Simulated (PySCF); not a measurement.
Vertical excitations of a molecule C₅H₆O₂ from TDA-PBE/def2-SVPD in PySCF 2.14.0, as energy in eV (oscillator strength): 3.98 (0.021), 4.19 (0.000), 5.17 (0.028), 5.92 (0.002), 6.12 (0.022), 6.43 (0.045), 6.54 (0.032), 6.60 (0.005), 6.72 (0.019), 6.79 (0.011). Lowest triplet (TDA): 3.52 eV. Coordinates come from a PBE0-D3(BJ)/def2-SVP optimisation. One conformer was computed; it need not be the lowest.

Which structure fits?
(A) C#C[C@@H]1OC[C@H]1O
(B) CC1=COCC1=O
(C) CC(=O)[C@H]1C=CO1
(D) C=C=CC(=O)OC

C, CC(=O)[C@H]1C=CO1
